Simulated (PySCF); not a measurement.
Isomers of CH3BO2. Gas-phase values, no solvent. One relaxed conformer stands for each flexible species; it need not be the lowest. Strings in code marks are SMILES.

All values below come from PySCF with PBE-D3(BJ)/def2-TZVP // B3LYP-D3(BJ)/def2-TZVP. All candidates: neutral, multiplicity 1. Delta-SCF ions had no search for a lower state. Excitations are Tamm–Dancoff values on a coarser integration grid. The basis has no diffuse functions, so Rydberg states are missing or too high.

```json
{
  "T1 excitation (TDA)": "4.29 eV",
  "vertical ionisation energy (Delta-SCF)": "10.81 eV",
  "LUMO": "-2.66 eV"
}
```

Task: Say which member has these values.
(A) `BC(=O)O`
(B) `COB=O`
(C) `B=C(O)O`
(D) `BOC=O` (B–O–C–O torsion 29°)

Result: D, `BOC=O` (B–O–C–O torsion 29°). The others give `B=C(O)O`: 1.39 eV, 8.21 eV, -2.86 eV; `COB=O`: 6.41 eV, 11.11 eV, -0.79 eV; `BC(=O)O`: 3.35 eV, 10.58 eV, -3.05 eV
